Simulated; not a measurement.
Total energies of Cu(CO)(OH) (CHCuO2) from the program at PBE-D4/def2-TZVP, gas phase (1 Eh = 27.2114 eV = 2625.5 kJ/mol). The reference geometry is relaxed at PBE0-D4/def2-TZVP.

```json
{"state": "charge 0 singlet", "geometry": "reference", "energy (Eh)": "-1829.36461"}
{"state": "charge 1 doublet", "geometry": "reference", "energy (Eh)": "-1829.01498"}
{"state": "free Cu atom (doublet)", "geometry": "–", "energy (Eh)": "-1640.24447"}
{"state": "free C atom (triplet)", "geometry": "–", "energy (Eh)": "-37.79597"}
{"state": "free O atom (triplet)", "geometry": "–", "energy (Eh)": "-75.00967"}
{"state": "free H atom (doublet)", "geometry": "–", "energy (Eh)": "-0.49962"}
```

(1) Work out the vertical ionisation energy to the doublet.

(2) What is the binding energy per atom against free atoms?

(1) E(charge 1 doublet) − E(charge 0 singlet) = -1829.01498 − (-1829.36461) = 0.34963 Eh = 9.51 eV. For comparison, −ε of the highest occupied level is 5.85 eV at this level, 3.66 eV less.

(2) Atoms: 1 × (-1640.24447) + 1 × (-37.79597) + 2 × (-75.00967) + 1 × (-0.49962) = -1828.55940 Eh. Binding: -1828.55940 − (-1829.36461) = 0.80521 Eh = 21.91 eV, or 4.38 eV for each of 5 atoms (no zero-point energy, no counterpoise term).

Of two timed runs behind this (PBE-D4/def2-TZVP single point; inputs of 5 atoms), the shorter needed 3 s of wall time and the longer 6.5 s, on 4 threads of Intel Xeon at 2.5 GHz. Launch command: `dft run in.yaml --threads 4 --pin off --events-out ev --progress --plain --max-ram 3916MiB`. The hosts were shared with other jobs. The program was a development build.
